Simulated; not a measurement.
Basis sets compared for Cu(NCMe)(vinyl) (C₄H₆CuN). Charge 0, multiplicity 1. Geometry r2SCAN-D4/def2-SVP. The program on 4 threads of Arm Neoverse V1 on a shared host; times are rough, and most runs start from earlier orbitals.

```tsv
atom	x (Å)	y (Å)	z (Å)
C1	0.6985	-1.3095	-1.5158
C2	1.1814	-2.3321	-2.4175
C3	-0.9301	2.1427	1.5208
C4	-1.1785	1.9839	2.8367
Cu5	-0.3028	0.8110	0.3527
N6	0.3097	-0.4857	-0.7909
H7	1.3165	-1.9143	-3.4269
H8	0.4609	-3.1626	-2.4720
H9	2.1477	-2.7247	-2.0653
H10	-1.1291	3.1633	1.1436
H11	-1.0287	1.0266	3.3559
H12	-1.5455	2.8012	3.4788
```

Binding counts from free atoms (C triplet, Cu doublet, N quartet, H doublet) in the same basis, without a counterpoise term.

```tsv
level	functions	energy (Eh)	HOMO (eV)	LUMO (eV)	binding per atom (eV)	wall time
PBE-D4/def2-SVP	131	-1850.3759	-4.44	-1.57	4.39	1.7 s
PBE0-D4/def2-SVP	131	-1850.3872	-5.43	-0.66	4.25	2.2 s
```

Task: Estimate the rows for PBE-D4/def2-TZVP (with forces), PBE0-D4/def2-TZVP.

Result: 
| level | functions | energy (Eh) | HOMO (eV) | LUMO (eV) | binding per atom (eV) | wall time |
| --- | --- | --- | --- | --- | --- | --- |
| PBE-D4/def2-TZVP (with forces) | 236 | -1850.8634 | -4.67 | -1.73 | 4.32 | 3.6 s |
| PBE0-D4/def2-TZVP | 236 | -1850.8615 | -5.64 | -0.79 | 4.19 | 5.5 s |
